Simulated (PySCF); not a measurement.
Two-component Hartree-Fock for Th⁷³⁺ (thorium, charge +73)

Start: [Ne] 3s2 3p5; 3p1/2 filled at m_j = -1/2, +1/2; 3p3/2 filled at m_j = -1/2, +1/2, +3/2. Calculated with PySCF 2.14 in an uncontracted even-tempered set (17 s from 28 bohr⁻², ratio 2.4; 15 p from 36 bohr⁻², ratio 2.4; 4 d from 130 bohr⁻², ratio 2.6; 4 f from 190 bohr⁻², ratio 2.6): generalised Hartree-Fock with the X2C-1e Hamiltonian and a Gaussian nucleus; one run each with spin-orbit coupling (SO) switched off, then screened by Boettger's factors.

```
spinor shell  electrons  ε, spin-free (eV)  ε, screened SO (eV)  weight of nominal j (screened SO)  rms radius, screened SO (bohr)
       1s1/2          2          -116727.6            -116655.8                              1.000                          0.0158
       2s1/2          2           -26801.8             -26777.9                              1.000                          0.0633
       2p1/2          2           -23497.7             -26065.0                              1.000                          0.0530
       2p3/2          4           -23497.7             -22562.8                              1.000                          0.0620
       3s1/2          2           -10596.6             -10588.7                              1.000                           0.154
       3p1/2          2            -9635.9             -10309.4                              1.000                           0.145
       3p3/2          3            -9635.9              -9382.6                              1.000                           0.160
```

```tsv
quantity	spin-free	screened SO
E (hartree)	-19861.87864	-19940.28775
M_J	3/2	3/2
⟨J²⟩	3.750	3.750
⟨L²⟩	2.000	2.114
⟨S²⟩	0.750	0.865
```

Each row is a mean over spinors that exchange with the open shell spreads, by up to 36.009 eV (3s1/2).

Breit and QED terms are absent; they matter most for the inner s and p1/2 levels.

Densities and radii are taken from the X2C orbitals without a picture-change correction, which distorts them close to the nucleus.

Without spin-orbit coupling the j labels of p, d and f shells carry no meaning; the spin-free column gives the mean over the occupied spinors of each nl shell.

Run times: of two timed runs behind this, the shorter took 2.5 s of wall time and the longer 2.6 s, on one thread of Intel Xeon 6975P-C. The hosts were shared, so the times are rough. Work shared with other runs, such as the integrals, isn't counted.
